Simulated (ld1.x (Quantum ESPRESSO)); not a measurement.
**Building the RRKJ potential for Dy (PBEsol, fully relativistic).**

The input file (ld1.x (Quantum ESPRESSO) 7.5):

```
&input
   title='Dy', zed=66., rel=2, dft='PBESOL', iswitch=3,
   config='[Xe] 4f10 5d0 6s1 6p1', rel_dist='average',
   nld=7, rlderiv=2.60, eminld=-13.0, emaxld=5.0, deld=0.04
 /
 &inputp
   pseudotype=2, tm=.false., lloc=-2, rcloc=0.70,
   nlcc=.true., new_core_ps=.true., rcore=0.65,
   file_pseudopw='Dy.UPF', file_wfcaegen='ae.wfc', file_wfcncgen='nc.wfc', file_beta='beta', file_chi='chi'
 /
4
5S  1  0   2.00   0.00  2.05  2.05  0.0
5P  2  1   6.00   0.00  2.40  2.40  0.0
4D  3  2  10.00   0.00  1.00  1.00  0.0
4F  4  3  10.00   0.00  0.60  0.60  0.0
 &test
   configts(1)='4d10 4f10 5s2 5p6 5d0 6s1 6p1'
 /
```

Command:

```bash
ld1.x < Dy.in > Dy.out
```

Resulting log (shortened: banner, matrices, multipoles, cross overlaps and the repeated all-electron block are left out):

```
[... start of the log left out ...]

     Wfc 5P LC norm =  0.99980897 SC norm =  0.00019021 missing  0.00000082

     Wfc 4D LC norm =  0.99898426 SC norm =  0.00101574 missing  0.00000000

     Wfc 4D LC norm =  0.99901361 SC norm =  0.00098639 missing  0.00000000

     Wfc 4F LC norm =  0.99942957 SC norm =  0.00057043 missing  0.00000000

     Wfc 4F LC norm =  0.99944445 SC norm =  0.00055515 missing  0.00000040

      Wfc   5S  rcut= 2.035  Estimated cut-off energy=       32.48 Ry
      This function has    0 nodes for 0 < r <    2.035

      Wfc   5P  rcut= 2.424  Estimated cut-off energy=       31.48 Ry
      This function has    0 nodes for 0 < r <    2.424

      Wfc   5P  rcut= 2.424  Estimated cut-off energy=       31.26 Ry
      This function has    0 nodes for 0 < r <    2.424

      Wfc   4D  rcut= 1.010  Estimated cut-off energy=      236.06 Ry
      This function has    0 nodes for 0 < r <    1.010

      Wfc   4D  rcut= 1.010  Estimated cut-off energy=      235.74 Ry
      This function has    0 nodes for 0 < r <    1.010

      Wfc   4F  rcut= 0.598  Estimated cut-off energy=      817.21 Ry
      This function has    0 nodes for 0 < r <    0.598
      l=   3 integral=    0.000007249 r(ikk)     0.739223667

 %%%%%%%%%%%%%%%%%%%%%%%%%%%%%%%%%%%%%%%%%%%%%%%%%%%%%%%%%%%%%%%%%%%%%%%%%%%%%%
     Error in routine compute_chi (1):
     chi too large beyond r_c
 %%%%%%%%%%%%%%%%%%%%%%%%%%%%%%%%%%%%%%%%%%%%%%%%%%%%%%%%%%%%%%%%%%%%%%%%%%%%%%

     stopping ...
```

The run stopped because the function χ = (ε − T − V_loc)φ does not vanish beyond the cutoff radius.

The run took about 0.26 s on one core of a shared server CPU.
